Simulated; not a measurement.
YMe3 (C₃H₉Y), relaxed as a singlet with RKS PBE-D4/def2-SVP, starting from the GFN2-xTB geometry. Force threshold 0.02 eV/Å.

In the def2 sets Y takes a core potential; there is no spin–orbit coupling. The relaxation made no stability test and no search for a lower SCF solution.

Start:

Cartesian coordinates in Å:
```
Y 0.018 -0.013 0.008
C -0.591 -1.055 -2.076
H -0.190 -0.532 -2.949
H -1.678 -1.097 -2.208
H -0.233 -2.089 -2.142
C -0.649 -1.008 2.095
H -1.346 -0.366 2.646
H 0.203 -1.182 2.762
H -1.148 -1.973 1.967
C 1.247 2.060 -0.017
H 1.495 2.420 0.986
H 0.679 2.860 -0.506
H 2.193 1.975 -0.564
```

Q: Estimate the energy that the relaxation releases and the steps that it takes.

A: 5.9 kcal/mol, in 12 steps; 13 s on 4 threads of Arm Neoverse V1 on a shared host. No frequencies were taken in this run, so the end may be a saddle point.

Q: Does the start keep its bonding and symmetry?

A: By distances, no bond broke or formed. The bond that changes most is Y1–C10, from 2.41 to 2.33 Å (atoms count from 1). Point group C3 at the start, C3 at the end, both within 0.05 Å.

Q: Predict the relaxed structure.

A: 
```xyz
13

Y     0.8280   -0.4990    0.0194
C    -0.4822   -0.9787   -1.8519
H    -0.3369   -0.2432   -2.6766
H    -1.5590   -0.9281   -1.5645
H    -0.3236   -1.9933   -2.2889
C    -0.5262   -0.9242    1.8720
H    -1.0788    0.0071    2.1403
H     0.0207   -1.2384    2.7926
H    -1.2956   -1.7042    1.6678
C     1.1617    1.8108   -0.0175
H     1.0874    2.2648    0.9976
H     0.3679    2.2873   -0.6399
H     2.1365    2.1391   -0.4504
```
Bond lengths: 3 × C–Y 2.33 Å; 9 × C–H 1.11 to 1.12 Å.
